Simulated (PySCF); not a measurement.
Gas-phase reaction: 2 InCH3 + C4H8 (1-butene) → 2 InH3 + 2 C3H4 (propyne)

Computed with PySCF and rigid-rotor harmonic-oscillator thermochemistry at 1 bar. † marks an energy on the PBE0/def2-TZVP geometry and frequencies; other levels use their own. MP2 and CCSD(T) freeze the core. All species are closed-shell singlets. B3LYP is the form with VWN-RPA correlation. In: scalar-relativistic def2 core potential, no spin-orbit coupling. InCH3, InH3: computed as isolated molecules; such fragments, hydroxides, amides, oligomers or adducts are transient or little studied in the gas. MP2 isn't extrapolated to the basis-set limit. CCSD(T) isn't extrapolated to the basis-set limit.

| level | ΔH°(298 K), kJ |
|---|---|
| B3LYP/def2-TZVP† | … |
| BLYP/def2-TZVP† | 443 |
| CCSD(T)/def2-SVP† | … |
| HF/def2-TZVP† | 397 |
| MP2/def2-SVP† | 428 |
| MP2/def2-TZVPP† | … |
| PBE0/def2-SVP† | 495 |
| PBE0/def2-TZVP | … |

Problem. Some entries are withheld; supply them.

Solution. 
- B3LYP/def2-TZVP†, ΔH°(298 K), kJ: 454
- CCSD(T)/def2-SVP†, ΔH°(298 K), kJ: 445
- MP2/def2-TZVPP†, ΔH°(298 K), kJ: 469
- PBE0/def2-TZVP, ΔH°(298 K), kJ: 477
